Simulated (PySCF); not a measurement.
The PySCF input:
```python
from pyscf import gto, scf

mol = gto.Mole()
mol.atom = '''
    O     1.51152948    0.46643886   -1.24309723
    S     0.62912650    0.24409693   -0.15893908
    O     1.27185554    0.70569780    1.20618995
    C    -0.98062429    1.07394080   -0.20980790
    C    -1.93264431   -0.10768255   -0.28481530
    C    -1.34456367   -1.23699743    0.57124462
    C     0.08377631   -1.46043585    0.11289643
    H     2.18642629    1.01690896    1.19639492
    H    -1.01882340    1.73861810   -1.06683965
    H    -1.07813283    1.63362773    0.71664594
    H    -2.03764828   -0.44275329   -1.31783511
    H    -2.92128192    0.16891887    0.08009021
    H    -1.35807917   -0.95174420    1.62418067
    H    -1.93697440   -2.14443754    0.45965375
    H     0.72363159   -1.93507359    0.84927960
    H     0.15211376   -1.97965890   -0.84039368
'''
mol.basis = 'sto-3g'
mol.charge = 1
mol.verbose = 4
mol.build()

mf = scf.RHF(mol)
mf.kernel()
```

Task: What does this run give for the nuclear repulsion energy, total energy, HOMO energy, Mulliken (on the basis functions themselves) charges in atom order, HOMO-LUMO gap, number of basis functions?

Result: 
| Property | Value |
|---|---|
| nuclear repulsion energy | 441.7526 Eh |
| total energy | -695.2949 Eh |
| HOMO energy | -14.12 eV |
| Mulliken (on the basis functions themselves) charges in atom order | O1 -0.48, S2 1.16, O3 -0.38, C4 -0.19, C5 -0.11, C6 -0.11, C7 -0.19, H8 0.30, H9 0.15, H10 0.14, H11 0.10, H12 0.12, H13 0.10, H14 0.12, H15 0.14, H16 0.14 |
| HOMO-LUMO gap | 17.29 eV |
| number of basis functions | 48 |
